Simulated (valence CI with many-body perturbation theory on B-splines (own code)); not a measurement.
E1 line list for Ra⁷⁵⁺

Method: relativistic CI+MBPT: three valence electrons over a frozen Dirac-Fock core [Ne], radial functions for each j: 11 s, 11 p, 9 d, 7 f, 5 g, 2 h, 1 i, with the one-electron correlation potential Σ1, the two-electron term Σ2, the three-electron term Σ3, Breit, model QED; selected CI, second order for the rest (own B-spline code, finite nucleus).

No measured spectrum was set against this ion. As an estimate, large intervals hold to a few tenths of a per cent, small ones and those within an open d or f shell to about a per cent.

Lines 101 to 150 of 258 in falling wavelength, among levels below 2732.8 eV, chosen from the strongest by gf and those to the six lowest levels. Wavelengths and rates use the calculated energies. Electric multipoles are in the length gauge, E1 and E2 with the static RPA response of the core. Weak lines are less certain than strong ones. Lines between different terms over intervals too small for the method are left out, as are lines whose strength nearly cancels. The highest levels of a list are the least certain.

Levels are named by their leading jj configuration (3d3/2^4 stands for four electrons in 3d with j = 3/2), which in mixed levels can hold well under half, so a name can repeat and another be missing. Letters in brackets count levels of one name in rising energy.

```tsv
λ vac (nm)	Upper	Lower	A (s⁻¹)	S (a.u.)
1.182	(3p1/2 3p3/2 3d5/2) J=7/2 [a]	(3s 3p1/2 3d5/2) J=7/2	6.30e+11	4.11e-03
1.180	(3s 3p3/2 3d5/2) J=3/2 [a]	(3s^2 3d5/2) J=5/2	1.14e+12	3.70e-03
1.179	(3p1/2 3p3/2^2) J=5/2	(3s 3p1/2 3p3/2) J=3/2 [b]	2.97e+12	1.44e-02
1.176	(3p1/2 3p3/2 3d5/2) J=5/2 [a]	(3s 3p1/2 3d5/2) J=5/2 [b]	3.19e+12	1.53e-02
1.174	(3p1/2 3p3/2 3d5/2) J=9/2	(3s 3p1/2 3d5/2) J=7/2	3.57e+12	2.85e-02
1.173	(3p1/2 3p3/2 3d3/2) J=5/2 [a]	(3s 3p1/2 3d3/2) J=5/2	1.67e+12	7.99e-03
1.173	(3p1/2 3p3/2 3d3/2) J=3/2 [b]	(3s 3p1/2 3d3/2) J=3/2 [b]	7.62e+11	2.43e-03
1.171	(3p1/2 3p3/2 3d3/2) J=5/2 [b]	(3s 3p1/2 3d3/2) J=3/2 [b]	5.79e+12	2.75e-02
1.168	(3p1/2 3p3/2^2) J=3/2	(3s 3p1/2 3p3/2) J=3/2 [b]	1.33e+12	4.17e-03
1.166	(3s 3p1/2 3d3/2) J=3/2 [a]	(3s 3p1/2^2) J=1/2	2.63e+11	8.25e-04
1.163	(3s 3p3/2 3d3/2) J=3/2 [b]	(3s^2 3d3/2) J=3/2	4.81e+12	1.49e-02
1.162	(3p1/2 3p3/2 3d5/2) J=5/2 [a]	(3s 3p1/2 3d5/2) J=7/2	1.03e+12	4.77e-03
1.162	(3p1/2 3p3/2 3d5/2) J=5/2 [b]	(3s 3p1/2 3d5/2) J=3/2	1.88e+12	8.70e-03
1.161	(3p1/2 3p3/2 3d5/2) J=7/2 [b]	(3s 3p1/2 3d5/2) J=5/2 [b]	5.97e+11	3.69e-03
1.161	(3p1/2 3p3/2 3d3/2) J=3/2 [a]	(3s 3p1/2 3d3/2) J=5/2	2.24e+12	6.92e-03
1.161	(3p1/2 3p3/2 3d5/2) J=7/2 [a]	(3s 3p1/2 3d5/2) J=5/2 [a]	6.48e+12	4.00e-02
1.158	(3s 3p3/2 3d5/2) J=7/2 [b]	(3s^2 3d5/2) J=5/2	1.16e+13	7.10e-02
1.157	(3p1/2 3p3/2 3d5/2) J=5/2 [b]	(3s 3p1/2 3d5/2) J=5/2 [b]	5.11e+11	2.34e-03
1.156	(3p1/2 3d3/2^2) J=5/2	(3p1/2^2 3d3/2) J=3/2	2.26e+12	1.04e-02
1.154	(3p1/2 3p3/2^2) J=5/2	(3s 3p1/2 3p3/2) J=5/2	1.02e+12	4.64e-03
1.153	(3s 3p1/2 3p3/2) J=3/2 [b]	(3s^2 3p1/2) J=1/2	2.72e+12	8.22e-03
1.152	(3p1/2 3p3/2 3d3/2) J=1/2 [b]	(3s 3p1/2 3d3/2) J=1/2	2.80e+12	4.22e-03
1.150	(3p1/2 3p3/2 3d3/2) J=7/2	(3s 3p1/2 3d3/2) J=5/2	8.51e+12	5.12e-02
1.148	(3p1/2 3p3/2 3d3/2) J=1/2 [a]	(3p1/2^2 3p3/2) J=3/2	2.64e+12	3.95e-03
1.148	(3p1/2 3p3/2 3d5/2) J=1/2	(3s 3p1/2 3d5/2) J=3/2	2.37e+12	3.55e-03
1.148	(3s 3p3/2 3d3/2) J=5/2 [b]	(3s^2 3d3/2) J=3/2	2.13e+13	9.54e-02
1.148	(3p1/2 3p3/2 3d5/2) J=7/2 [b]	(3s 3p1/2 3d5/2) J=7/2	5.60e+11	3.35e-03
1.147	(3s 3p3/2 3d3/2) J=1/2 [a]	(3s 3p1/2 3p3/2) J=3/2 [b]	4.39e+12	6.55e-03
1.146	(3p1/2^2 3p3/2) J=3/2	(3s 3p1/2^2) J=1/2	1.74e+12	5.17e-03
1.146	(3p1/2 3p3/2 3d5/2) J=3/2 [a]	(3s 3p1/2 3d5/2) J=5/2 [a]	1.96e+12	5.82e-03
1.144	(3p1/2 3p3/2^2) J=3/2	(3s 3p1/2 3p3/2) J=5/2	1.78e+12	5.25e-03
1.144	(3p1/2 3p3/2 3d3/2) J=5/2 [a]	(3s 3p1/2 3d3/2) J=3/2 [a]	3.06e+12	1.35e-02
1.143	(3p1/2 3p3/2 3d5/2) J=5/2 [b]	(3s 3p1/2 3d5/2) J=7/2	1.04e+12	4.60e-03
1.143	(3s 3p3/2 3d3/2) J=3/2 [a]	(3s 3p1/2 3p3/2) J=3/2 [b]	4.12e+11	1.22e-03
1.140	(3s 3p3/2 3d3/2) J=1/2 [b]	(3s 3p1/2 3p3/2) J=3/2 [b]	5.90e+12	8.62e-03
1.139	(3s 3p3/2 3d3/2) J=1/2 [c]	(3s^2 3d3/2) J=3/2	1.63e+13	2.38e-02
1.138	(3s 3p3/2^2) J=1/2	(3s^2 3p3/2) J=3/2	9.84e+12	1.43e-02
1.138	(3p1/2 3p3/2 3d5/2) J=3/2 [b]	(3s 3p1/2 3d5/2) J=5/2 [b]	5.13e+12	1.49e-02
1.137	(3s 3p1/2 3p3/2) J=1/2	(3s^2 3p1/2) J=1/2	1.35e+13	1.96e-02
1.137	(3s 3d3/2 3d5/2) J=5/2 [a]	(3s 3p1/2 3d5/2) J=3/2	5.76e+11	2.50e-03
1.133	(3s 3p3/2 3d3/2) J=5/2 [a]	(3s 3p1/2 3p3/2) J=3/2 [b]	2.40e+12	1.03e-02
1.133	(3p1/2 3p3/2 3d3/2) J=3/2 [a]	(3s 3p1/2 3d3/2) J=3/2 [a]	5.39e+12	1.55e-02
1.132	(3s 3p3/2 3d5/2) J=3/2 [b]	(3s^2 3d5/2) J=5/2	1.25e+13	3.58e-02
1.130	(3s 3p3/2 3d5/2) J=5/2 [b]	(3s^2 3d5/2) J=5/2	1.14e+13	4.88e-02
1.130	(3p1/2 3p3/2^2) J=5/2	(3s 3p1/2 3p3/2) J=3/2 [a]	8.47e+11	3.61e-03
1.129	(3p1/2 3p3/2 3d3/2) J=1/2 [a]	(3s 3p1/2 3d3/2) J=3/2 [a]	7.42e+12	1.05e-02
1.128	(3s 3p3/2^2) J=3/2	(3s^2 3p3/2) J=3/2	2.00e+13	5.68e-02
1.128	(3s 3d3/2 3d5/2) J=7/2 [a]	(3s 3p1/2 3d5/2) J=5/2 [b]	7.81e+11	4.43e-03
1.128	(3p1/2 3p3/2 3d5/2) J=7/2 [b]	(3s 3p1/2 3d5/2) J=5/2 [a]	1.89e+12	1.07e-02
1.127	(3s 3d3/2^2) J=3/2	(3s 3p1/2 3d3/2) J=1/2	1.04e+13	2.95e-02
```

The calculation behind this needed 92 s on one thread of Arm Neoverse V1. The host was shared, so the time is rough.
